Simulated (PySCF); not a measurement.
C3H5FO2. Atoms are numbered in the order given.

```xyz
11

C     -1.4012    -0.5615     1.0887
C     -0.6241     0.4268     0.2318
F     -1.2695     0.6349    -0.9752
C      0.8173    -0.0429     0.0216
O      1.5458    -0.3639     0.9410
O      1.1886    -0.0461    -1.2739
H     -1.5097    -1.5258     0.5540
H     -0.8584    -0.7397     2.0360
H     -2.4089    -0.1631     1.3123
H     -0.5486     1.4087     0.7567
H      2.1240    -0.3487    -1.2720
```

Coordinates come from a PBE-D3(BJ)/def2-SVP optimisation. One conformer was computed; it need not be the lowest.

These are PySCF with PBE-D3(BJ)/def2-SVP values and carry that method's errors.

Harmonic, unscaled wavenumbers; measured fundamentals usually lie a few per cent lower.

| mode | ν (cm⁻¹) | IR (km/mol) | moving atoms (share of kinetic energy) |
|---|---|---|---|
| 1 | 40 | 4.3 | O 56 %, F 17 %, C 16 %, H 11 % |
| 2 | 231 | 1.2 | H 90 % |
| 3 | 240 | 4.8 | O 33 %, C 30 %, H 20 %, F 18 % |
| 4 | 299 | 0.3 | O 30 %, F 25 %, C 23 %, H 22 % |
| 5 | 392 | 1.6 | C 39 %, F 29 %, H 25 %, O 8 % |
| 6 | 499 | 0.9 | O 44 %, F 31 %, C 17 % |
| 7 | 547 | 52.7 | C 40 %, O 32 %, H 26 % |
| 8 | 641 | 71.6 | H 67 %, C 19 %, O 13 % |
| 9 | 733 | 53.4 | C 42 %, H 32 %, O 25 % |
| 10 | 795 | 9.5 | C 42 %, H 36 %, O 21 % |
| 11 | 898 | 4.8 | H 49 %, C 31 %, F 16 % |
| 12 | 1027 | 27.7 | H 54 %, C 38 % |
| 13 | 1094 | 37.9 | C 60 %, H 34 % |
| 14 | 1129 | 69.5 | C 53 %, H 26 %, F 19 % |
| 15 | 1156 | 184.9 | H 51 %, O 34 %, C 14 % |
| 16 | 1270 | 4.2 | H 69 %, C 30 % |
| 17 | 1298 | 16.6 | H 79 %, C 20 % |
| 18 | 1331 | 19.2 | H 72 %, C 27 % |
| 19 | 1367 | 63.6 | C 59 %, H 32 %, O 9 % |
| 20 | 1407 | 14.6 | H 94 % |
| 21 | 1424 | 6.2 | H 88 %, C 11 % |
| 22 | 1804 | 224.7 | C 64 %, O 35 % |
| 23 | 2951 | 17.9 | H 92 % |
| 24 | 2991 | 7.9 | H 97 % |
| 25 | 3087 | 8.2 | H 90 %, C 10 % |
| 26 | 3103 | 3.2 | H 90 %, C 10 % |
| 27 | 3613 | 52.9 | H 94 % |
